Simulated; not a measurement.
**Ligand exchange: C2Cl3F3 + SiH2(SiH3)F → C2Cl2F4 + SiH2(SiH3)Cl**

Species: C2Cl3F3 (1,1,2-trichlorotrifluoroethane) `FC(F)(Cl)C(F)(Cl)Cl`, singlet; SiH2(SiH3)F, singlet; C2Cl2F4 (dichlorotetrafluoroethane) `FC(F)(Cl)C(F)(F)Cl`, singlet; SiH2(SiH3)Cl, singlet. The partners trade Cl for F: C–Cl and Si–F bonds give way to C–F and Si–Cl.

Shapes, held fixed at every level: PBE0-D4/def2-TZVP. Flexible molecules stand in one conformer, not always the lowest. Programs: an electronic-structure code. The zero-point and thermal change to 298 K, harmonic and unscaled (PBE0-D4/def2-TZVP), is +1.7 kJ/mol.

```json
{"level": "SPW92/def2-TZVPP", "kind": "LDA", "ΔH(298 K) (kJ/mol)": "+1.3", "less CCSD(T)/CBS estimate": "-12.1"}
{"level": "PBE-D4/def2-TZVPP", "kind": "GGA", "ΔH(298 K) (kJ/mol)": "+2.7", "less CCSD(T)/CBS estimate": "-10.7"}
{"level": "r2SCAN0-D4/def2-TZVPP", "kind": "global hybrid", "ΔH(298 K) (kJ/mol)": "-1.7", "less CCSD(T)/CBS estimate": "-15.1"}
{"level": "B2PLYP/def2-TZVPP", "kind": "double hybrid", "ΔH(298 K) (kJ/mol)": "+8.6", "less CCSD(T)/CBS estimate": "-4.8"}
{"level": "MP2/def2-SVP", "kind": "perturbation theory", "ΔH(298 K) (kJ/mol)": "-5.3", "less CCSD(T)/CBS estimate": "-18.7"}
{"level": "CCSD(T)/def2-SVP", "kind": "coupled cluster or CI", "ΔH(298 K) (kJ/mol)": "-11.7", "less CCSD(T)/CBS estimate": "-25.1"}
{"level": "CCSD/def2-SVP", "kind": "coupled cluster or CI", "ΔH(298 K) (kJ/mol)": "-13.3", "less CCSD(T)/CBS estimate": "-26.7"}
{"level": "CCSD(T)/CBS estimate", "kind": "coupled cluster or CI", "ΔH(298 K) (kJ/mol)": "+13.4", "less CCSD(T)/CBS estimate": "0.0"}
```

The highest level, CCSD(T)/CBS estimate, gives ΔH(298 K) = +13.4 kJ/mol; the levels span -13.3 to +13.4. They disagree on the sign: 4 of 8 are positive. The column of differences is taken from that level and isn't an error. No measured value is set beside it here. The CBS estimate extrapolates MP2 from def2-TZVPP and def2-QZVPP and adds CCSD(T) − MP2 in the triple-zeta set, cores frozen. CCSD(T)/CBS estimate lies outside the range of all other levels here, so it shouldn't be taken on trust.

Time and hardware: 24 of the runs behind this (inputs of 8 atoms) took 0.9 s to 1.8 min of wall time each (median 2.8 s), on 2 threads of AMD EPYC 7R13 (where recorded), plus one NVIDIA H100 GPU for 8 of the runs. For example: CCSD(T)/def2-SVP single point (4 runs), 1.1 to 2.3 s each on 2 threads, plus one NVIDIA H100 GPU for 2 of the runs; PBE0-D4/def2-TZVP vibrational analysis (4 runs), 30 s to 1.8 min each on 2 threads, plus one NVIDIA H100 GPU for 2 of the runs. This isn't a like-for-like benchmark. Some hosts and some GPUs were shared with other jobs. The program was a development build.
